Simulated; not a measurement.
Species: Ge2+. Configuration: [Ar] 3d10 4s2 (the NIST ground configuration). All-electron calculation, scalar-relativistic Kohn-Sham, r2SCAN, spin-polarised, spherical densities, finite nucleus; meta-GGA in the generalised Kohn-Sham scheme; Fermi nuclear charge, rms radius 4.0742 fm. Program: a radial shooting solver on a logarithmic mesh with Libxc functionals.

Normalised radial functions P(r) = r R(r), r in bohr:

r	4s
0.005108	0.0621
0.005852	0.0692
0.006651	0.0762
0.00762	0.0841
0.00866	0.0918
0.009922	0.1002
0.01128	0.1081
0.01292	0.1161
0.01468	0.1231
0.01682	0.1294
0.01912	0.1339
0.02191	0.1363
0.0249	0.1357
0.0283	0.1317
0.03242	0.1227
0.03685	0.1090
0.04221	0.0882
0.04798	0.0624
0.05497	0.0281
0.06247	-0.0101
0.07157	-0.0557
0.08135	-0.1011
0.0932	-0.1485
0.1059	-0.1880
0.1214	-0.2191
0.1379	-0.2326
0.158	-0.2246
0.1796	-0.1924
0.2058	-0.1303
0.2339	-0.0478
0.2679	0.0584
0.3045	0.1651
0.3489	0.2696
0.3965	0.3435
0.4507	0.3788
0.5163	0.3622
0.5868	0.2913
0.6723	0.1615
0.7641	-0.0004
0.8755	-0.1957
0.995	-0.3813
1.14	-0.5597
1.296	-0.6926
1.484	-0.7816
1.687	-0.8082
1.933	-0.7749
2.197	-0.6934
2.517	-0.5697
2.86	-0.4376
3.277	-0.3017
3.725	-0.1934
4.267	-0.1078
4.85	-0.0554
5.557	-0.0238
6.315	-0.0093

4s: eigenvalue -29.547 eV, 3 radial nodes at r = 0.0605, 0.249, 0.764 bohr, <r> = 1.94 bohr, 90 % of the charge inside 2.87 bohr.

Timing: the calculation behind this took 0.15 s on one thread (processor not recorded).
